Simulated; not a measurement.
Geometry optimisation, UKS B3LYP/def2-SVP.

Input:

```yaml
crystal:
  periodic: [false, false, false]
  atoms:
    - { symbol: C, position_ang: [-1.672, 1.4898, -0.0491] }
    - { symbol: Zn, position_ang: [0.3129, 1.3166, 0.9071] }
    - { symbol: C, position_ang: [0.5276, -0.6339, 1.0651] }
    - { symbol: Si, position_ang: [1.241, -1.1031, -0.624] }
    - { symbol: H, position_ang: [-2.0491, 0.5244, -0.4176] }
    - { symbol: H, position_ang: [-2.5007, 2.2997, -0.3088] }
    - { symbol: H, position_ang: [-0.7472, 1.8067, -0.569] }
    - { symbol: H, position_ang: [1.3608, -0.8978, 1.8285] }
    - { symbol: H, position_ang: [-0.3847, -1.1505, 1.3375] }
    - { symbol: H, position_ang: [2.4236, -0.4021, -0.8861] }
    - { symbol: H, position_ang: [0.1442, -0.7484, -1.6011] }
    - { symbol: H, position_ang: [1.4207, -2.5566, -0.6487] }
magnetization:
  spin_polarized: true
basis:
  gaussian: { orbitals: def2-SVP }
hamiltonian:
  xc: b3lyp
relax:
  f_tol: 0.02
  max_steps: 40
```

Launched with:

```bash
$ dft run input.yaml --threads 4 --pin off --max-ram 5120MiB --backend cpu --events-out ev --progress --plain --runs-dir out
```

Question: Where does it end, and by what steps?

Answer: It converged. The force dipped under the threshold on the way, but the program's further checks kept it going. After 15 steps the energy has fallen by 3.244 eV; H11 moved furthest, 1.46 Å.

| step | energy less start (eV) | largest force component (eV/Å) | accepted |
| --- | --- | --- | --- |
| 0 | 0.0000 | 3.819 | yes |
| 1 | -1.3377 | 2.147 | yes |
| 2 | -2.0389 | 0.811 | yes |
| 3 | -2.4462 | 0.628 | yes |
| 4 | -2.6886 | 0.425 | yes |
| 5 | -2.8583 | 0.352 | yes |
| 6 | -2.9929 | 0.252 | yes |
| 7 | -3.0990 | 0.185 | yes |
| 8 | -3.1657 | 0.114 | yes |
| 9 | -3.2066 | 0.154 | yes |
| 10 | -3.2115 | 0.532 | yes |
| 11 | -3.2378 | 0.167 | yes |
| 12 | -3.2410 | 0.099 | yes |
| 13 | -3.2433 | 0.011 | yes |
| 14 | -3.2436 | 0.021 | yes |
| 15 | -3.2437 | 0.017 | yes |

```xyz
12
Properties=species:S:1:pos:R:3
C -1.861 2.077 -0.138
Zn -0.660 0.612 0.348
C 0.534 -0.859 0.867
Si 1.590 -1.562 -0.512
H -2.829 1.693 -0.503
H -2.064 2.730 0.726
H -1.426 2.700 -0.937
H 1.192 -0.498 1.678
H -0.086 -1.667 1.297
H 2.476 -0.507 -1.098
H 0.735 -2.088 -1.624
H 2.477 -2.687 -0.069
```

Whether the end is a true minimum wasn't checked by a vibrational analysis.

The run took 96 s on 4 threads of Arm Neoverse N1, with other jobs on the host, peak memory 0.44 GiB.
